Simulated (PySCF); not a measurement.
The numbers are results of PBE0-D4/def2-TZVP (PySCF 2.14.0), not measurements. Gas-phase values, no solvent. One relaxed conformer stands for a flexible species; it need not be the lowest. Delta-SCF ions had no search for a lower state. Excitations are Tamm–Dancoff values on a coarser integration grid. The basis has no diffuse functions, so Rydberg states are missing or too high.

Reference species (SMILES): `O[SiH2]Br` (H–O–Si–Br torsion 58°) (neutral, multiplicity 1).

- T1 excitation (TDA) = 6.79 eV
- vertical ionisation energy (Delta-SCF) = 10.73 eV

Changed species: `O[SiH2]C=S` (H–O–Si–C torsion 0°, O–Si–C–S torsion 0°) (X = thioformyl; the reference has X = bromo).

Q: What does the change do to the T1 excitation (TDA) and vertical ionisation energy (Delta-SCF)?

A: the T1 excitation (TDA) falls by 5.32 eV, to 1.47 eV; the vertical ionisation energy (Delta-SCF) drops by 1.64 eV, to 9.09 eV.
